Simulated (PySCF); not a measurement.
**Md⁵⁸⁺ (mendelevium, charge +58) across methods**

[Kr] 4d7, high-spin 4F determinant. All numbers are calculated (PySCF 2.14, the spin-free X2C one-electron Hamiltonian (Gaussian nucleus), in an even-tempered Gaussian basis (18 s from 8.6 bohr⁻², ratio 2.5; 14 p from 11 bohr⁻², ratio 2.5; 8 d from 11 bohr⁻², ratio 2.5; 4 f from 51 bohr⁻², ratio 2.7; 3 g from 77 bohr⁻², ratio 2.7)).

```
method   E (hartree)  mean ε 4p β (eV)  mean ε 4d α (eV)  mean ε 4d β (eV)  Σ⟨r²⟩ (bohr²)   ⟨S²⟩
   PBE     -33067.73           -4216.0           -3764.6           -3754.7          1.624  3.750
   UHF  -33060.11274           -4268.5           -3808.6           -3795.1          1.625  3.750
   LDA     -33046.40           -4215.1           -3763.7           -3753.5          1.624  3.750
r2SCAN     -33066.33           -4221.2           -3768.3           -3756.7          1.624  3.750
```

Task: Estimate the same row for PBE0.

Result: E (hartree) = -33066.48; mean ε 4p β (eV) = -4229.7; mean ε 4d α (eV) = -3776.1; mean ε 4d β (eV) = -3765.4; Σ⟨r²⟩ (bohr²) = 1.624; ⟨S²⟩ = 3.750.

Spin-orbit coupling is strong in this species (close to jj coupling), so the high-spin LS determinant is a model state, not a physical level.
